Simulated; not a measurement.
Reaction (cleavage of the Si–B bond): `CB[SiH2]N` + `N[Si](O)(Cl)Cl` → `N[SiH2]O[Si](N)(Cl)Cl` + `BC`

Calculated with an electronic-structure code (gas phase, PBE0-D4/def2-TZVP geometries, no zero-point term in ΔE). CCSD(T)/CBS adds triple-zeta CCSD(T) − MP2 to the extrapolated MP2 energy (def2 sets, frozen cores). This one scheme is used for every species. Functionals use def2-TZVPP. One conformer a species, not always the lowest.

CCSD(T)/CBS gives -1.62 eV.

**Question.** Another level gave -1.72 eV. Which?
A. SCS-MP2/def2-TZVPP
B. r2SCAN/def2-TZVPP
C. PBE0-D4/def2-TZVPP
D. PBE0/def2-TZVPP

**Answer.** A. SCS-MP2/def2-TZVPP -1.72, PBE0-D4 -1.48, r2SCAN -1.55, PBE0 -1.42 eV.

Largest T1 diagnostic among the species: 0.011.

From PBE to PBE0 (25 % exact exchange), in def2-TZVPP and without D4, ΔE moves by −0.10 eV. In def2-TZVPP, CCSD(T) changes the Hartree–Fock value by +0.20 eV (the triples alone add +0.02 eV) and MP2 changes it by +0.12 eV. The D4 term adds −0.09 eV with B3LYP and −0.06 eV with PBE0; it sums over pairs of atoms, weighted by their polarisabilities, and B3LYP, whose exchange is more repulsive, gets the larger term.

B3LYP here is the variant with VWN-RPA as its local correlation; programs differ in this.

CCSD(T)/CBS has its own doubt, a few kJ/mol and more with outer-core shells, so smaller differences from it don't rank the levels.

Wall times of runs on species here (7 to 13 atoms): PBE0-D4/def2-TZVPP single point (4 runs), 1.3 to 4.6 s each on 2 threads, plus one NVIDIA H100 GPU for one of the runs; PBE0-D4/def2-TZVP vibrational analysis (2 runs), 38 s to 3.1 min each on 2 threads. They ran on AMD EPYC 7R13 or Arm Neoverse V2 (where recorded). Some hosts and some GPUs were shared with other jobs. The program was a development build.
